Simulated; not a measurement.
The numbers below are computed, except where a source is named.
Problem. The mean radii <r> (bohr) of the occupied orbitals of an atom or ion are listed with their occupations. Level of theory: scalar-relativistic Kohn-Sham, exchange-only LDA, spin-polarised, spherical densities, point nucleus (a radial shooting solver on a logarithmic mesh with Libxc functionals).

| orbital | occ. | <r> |
|---|---|---|
| 1s up | 1 | 0.01387 |
| 1s down | 1 | 0.01387 |
| 2s up | 1 | 0.05824 |
| 2s down | 1 | 0.05824 |
| 2p up | 3 | 0.05414 |
| 2p down | 3 | 0.05413 |
| 3s up | 1 | 0.1503 |
| 3s down | 1 | 0.1503 |
| 3p up | 3 | 0.1543 |
| 3p down | 3 | 0.1543 |
| 3d up | 5 | 0.1402 |
| 3d down | 5 | 0.1402 |
| 4s up | 1 | 0.3255 |
| 4s down | 1 | 0.3255 |
| 4p up | 3 | 0.3501 |
| 4p down | 3 | 0.3500 |
| 4d up | 5 | 0.3631 |
| 4d down | 5 | 0.3628 |
| 4f up | 7 | 0.3593 |
| 4f down | 7 | 0.3586 |
| 5s up | 1 | 0.6663 |
| 5s down | 1 | 0.6645 |
| 5p up | 3 | 0.7375 |
| 5p down | 3 | 0.7361 |
| 5d up | 5 | 0.8277 |
| 5d down | 1 | 0.8275 |

Name the element and its charge. Open shells, if any, are filled with parallel spins first.

Solution. Z = 91, protactinium, charge +17: Pa17+ in [Xe] 4f14 5d6. The 1s radius gives Z: for a bare nucleus <r> = (2 gamma + 1)/(2Z) with gamma = sqrt(1 - (Z/c)^2), 0.01371 bohr for Z = 91, and screening makes it slightly larger (0.01387 here). The occupations add up to 74, and the charge is Z minus that.

The run behind this took 0.31 s of wall time on one thread (processor not recorded).
